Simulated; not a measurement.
Geometry (Å), basis def2-TZVPD:
```xyz
4

C     -0.59118     0.04683     0.01488
F      0.63603    -0.05038    -0.01601
H     -1.16567    -0.88635     0.02648
H     -1.01155     1.05880     0.02832
```

Output of a run of the program:

```
WARN dft: RAYON_NUM_THREADS=1 ignored (pool sized by the plan → 1); use --threads N
Functional definition: wB97M-V
integrals: 0.02 GiB planned
473 factors; their error is unknown
integrals: 0.05 GiB planned
171 factors; integrals over basis functions are off by at most 2.1e-5 eV
mean field: 0.28 GiB planned
mean field evaluation 1: about -3770.0827 eV, gradient 6.5e1 eV
mean field evaluation 2: about -3765.8191 eV, gradient 8.7e1 eV
mean field evaluation 4: about -3775.7324 eV, gradient 1.3e0 eV
mean field evaluation 8: about -3775.7244 eV, gradient 4.1e-1 eV
mean field evaluation 16: about -3775.7247 eV, gradient 5.1e-5 eV
mean field -3775.72466992 eV, -138.7553223413 hartree, gradient 5.1e-5 eV, S^2 0.000000; 0 other end points of the search recorded, 0 dependent functions left out
the calculation of the forces begins
reference -3775.72470670 eV, -138.7553236929 hartree; 8, 8 occupied and 87, 87 virtual orbitals, 473 factors
Total energy: -3775.72470670 eV, -138.7553236929 hartree
Atom 0 at    -0.591179     0.046828     0.014881 Å, force     0.040343    -0.003196    -0.001015 eV/Å
Atom 1 at     0.636033    -0.050380    -0.016010 Å, force    -0.113205     0.008967     0.002850 eV/Å
Atom 2 at    -1.165671    -0.886345     0.026483 Å, force     0.038770     0.026627    -0.000889 eV/Å
Atom 3 at    -1.011549     1.058803     0.028320 Å, force     0.034093    -0.032399    -0.000945 eV/Å
Dipole moment:    -0.654835     0.051870     0.016483 e Å
```

Problem. Write an input that produces this run.

Solution. Several could match; the one computed here: 
Input:
```yaml
crystal:
  periodic: [false, false, false]
  atoms:
    - {symbol: C, position_ang: [-0.59117901, 0.04682750, 0.01488081]}
    - {symbol: F, position_ang: [0.63603258, -0.05038036, -0.01600984]}
    - {symbol: H, position_ang: [-1.16567067, -0.88634511, 0.02648339]}
    - {symbol: H, position_ang: [-1.01154853, 1.05880341, 0.02832029]}
basis:
  gaussian:
    orbitals: def2-TZVPD
hamiltonian:
  xc: {name: wB97M-V}
total_charge: 1
output: {forces: true}
```
